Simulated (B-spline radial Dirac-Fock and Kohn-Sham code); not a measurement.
## Ionisation energies of plutonium ions, computed and tabulated

Model: Dirac-Fock (average of configuration) total-energy differences with a finite nucleus, the Breit interaction including its frequency dependence, and self-energy and vacuum-polarisation corrections. Program: an atomic code on a B-spline grid. Each value is the difference of the configuration-average energies of two neighbouring ions in their tabulated ground configurations. The model has no electron correlation. NIST's values refer to the lowest levels; many for high charge states are themselves semi-empirical or theoretical. Where a p, d or f shell is open in either ion the computed value averages over both j values and all terms, while the table refers to the lowest levels; that difference holds spin-orbit splitting (largest in heavy or highly charged ions), term energies where several electrons share open shells, and correlation, and it can reach 10 % or more.

| ion | configuration | computed (eV) | NIST (eV) | kind | NIST − computed (eV) |
| --- | --- | --- | --- | --- | --- |
| Pu⁴³⁺ | [Kr] 4d10 4f5 | 2077.4 | 2070 ± 100 | theoretical | -7.40 |
| Pu⁴⁴⁺ | [Kr] 4d10 4f4 | 2153.4 | 2150 ± 110 | theoretical | -3.39 |
| Pu⁴⁵⁺ | [Kr] 4d10 4f3 | 2230.4 | 2230 ± 110 | theoretical | -0.42 |
| Pu⁴⁶⁺ | [Kr] 4d10 4f2 | 2308.5 | 2310 ± 110 | theoretical | +1.54 |
| Pu⁴⁷⁺ | [Kr] 4d10 4f1 | 2387.5 | 2390 ± 120 | theoretical | +2.47 |
| Pu⁴⁸⁺ | [Kr] 4d10 | 2798.6 | 2774 ± 4 | theoretical | -24.59 |
| Pu⁴⁹⁺ | [Kr] 4d9 | 2872.4 | 2844 ± 4 | theoretical | -28.41 |
| Pu⁵⁰⁺ | [Kr] 4d8 | 2946.8 | 2918 ± 4 | theoretical | -28.84 |
| Pu⁵¹⁺ | [Kr] 4d7 | 3021.9 | 2997 ± 4 | theoretical | -24.91 |
| Pu⁵²⁺ | [Kr] 4d6 | 3097.6 | 3072 ± 4 | theoretical | -25.60 |
| Pu⁵³⁺ | [Kr] 4d5 | 3173.9 | 3146 ± 5 | theoretical | -27.91 |

Question: Where in this range is the largest relative jump, and why?

Answer: From Pu⁴⁷⁺ (2387.5 eV) to Pu⁴⁸⁺ (2798.6 eV), a factor of 1.17. The configuration goes from [Kr] 4d10 4f1 to [Kr] 4d10, so the next electron comes out of a deeper subshell.
